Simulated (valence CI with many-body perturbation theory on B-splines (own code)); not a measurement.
# Cf LXVIII: key properties

Method: relativistic CI+MBPT: three valence electrons over a frozen Dirac-Fock core [Ar] 3d10, radial functions for each j: 11 s, 11 p, 10 d, 8 f, 5 g, 2 h, with the one-electron correlation potential Σ1, the two-electron term Σ2, the three-electron term Σ3, Breit, model QED; selected CI, second order for the rest, scaled by the run's own slope (own B-spline code, finite nucleus).

The last digits are not significant, and no measured levels were compared; by estimate large intervals hold to a few tenths of a per cent, small ones and those within an open d or f shell to about a per cent.

Levels are named by their leading jj configuration (3d3/2^4 stands for four electrons in 3d with j = 3/2), which in mixed levels can hold well under half, so a name can repeat and another be missing.

Rates and lifetimes use the calculated energies. Strong lines usually hold to 10 to 20 %, long lifetimes can be off by a factor of two.

(1) What is the ground level?

(2) Name the longest-lived excited levels whose lifetime is computed, and their main decay.

(3) Where does the other parity begin?

(4) What is the ionisation energy?

(5) Among levels below 2004.5 eV, which E1 lines absorb most strongly from the ground level?

Answers

(1) (4s^2 4p1/2) J=1/2, composition 100 % 4s2 4p 2P°, g = 0.651.

(2) (4s 4p3/2 4d5/2) J=9/2 at 1364.4 eV lives 1.87 ns, mostly by M1 to (4s 4p1/2 4d5/2) J=7/2; (4s^2 4p3/2) J=3/2 at 447.4 eV lives 859 ps, mostly by E1 to (4s 4p1/2^2) J=1/2.

(3) At (4s 4p1/2^2) J=1/2, 166.5 eV.

(4) 5194.2 eV; NIST lists 5190 ± 40 eV (theoretical).

(5) to (4s^2 4d3/2) J=3/2 at 1.773 nm, f = 1.05; to (4s 4p1/2 4p3/2) J=3/2 at 1.991 nm, f = 0.549; to (4s 4p1/2 4p3/2) J=1/2 at 1.983 nm, f = 0.478.

Time and hardware: the run behind this took 88 s of wall time on one thread of Arm Neoverse V2. The host was shared with other jobs.
